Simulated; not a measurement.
Results of a calculation; reference values are marked as such.
Q: U IV, configuration [Rn] 5f3 (the NIST ground configuration). Code: a radial shooting solver on a logarithmic mesh with Libxc functionals. Model: Dirac Kohn-Sham, LB94 model potential, spin-unpolarised, spherical densities, finite nucleus; open shells fill j = l - 1/2 first; Fermi nuclear charge, rms radius 5.8571 fm. Some entries of the table are withheld. Estimate them.

orbital  occ.  eigenvalue (hartree)  <r^2> (bohr^2)  r(max) (bohr)
1s1/2       2             -4263.824       0.0002614       0.008124
2s1/2       2             -798.0078        0.003848        0.04852
2p1/2       2                   (1)        0.002644        0.03456
2p3/2       4                   (2)        0.003808        0.04353
3s1/2       2             -202.5161         0.02488         0.1370
3p1/2       2             -189.8903         0.02232            (3)
3p3/2       4             -157.2881         0.02841            (4)
3d3/2       4             -136.7842         0.02132         0.1111
3d5/2       6             -130.1597         0.02294         0.1158
4s1/2       2             -52.41771          0.1159         0.3052
4p1/2       2             -46.68485          0.1154         0.3009
4p3/2       4             -38.23896          0.1429         0.3356
4d3/2       4             -28.94961          0.1423         0.3235
4d5/2       6             -27.39211          0.1510         0.3335
4f5/2       6             -15.20028          0.1444         0.2833
4f7/2       8             -14.79152          0.1487         0.2878
5s1/2       2             -12.49233          0.4957         0.6322
5p1/2       2             -10.25374          0.5380         0.6500
5p3/2       4              -8.21714          0.6699         0.7237
5d3/2       4              -4.91519          0.8501         0.7834
5d5/2       6              -4.61444          0.9064         0.8075
6s1/2       2              -2.83469           2.379          1.340
6p1/2       2              -2.17551           2.958          1.462
6p3/2       4              -1.82777           3.819          1.661
5f5/2       3              -1.21917           2.294          1.038
5f7/2       0              -1.18546           2.409          1.057
6d3/2       0              -1.07700             (5)          2.172
6d5/2       0              -1.04613             (6)          2.246
7s1/2       0              -1.03696           10.98          2.984

A: 
(1) 2p1/2 eigenvalue (hartree): -770.9741
(2) 2p3/2 eigenvalue (hartree): -629.3271
(3) 3p1/2 r(max) (bohr): 0.1267
(4) 3p3/2 r(max) (bohr): 0.1444
(5) 6d3/2 <r^2> (bohr^2): 6.846
(6) 6d5/2 <r^2> (bohr^2): 7.255

Timing: the calculation behind this took 0.42 s of wall time on one thread (processor not recorded).
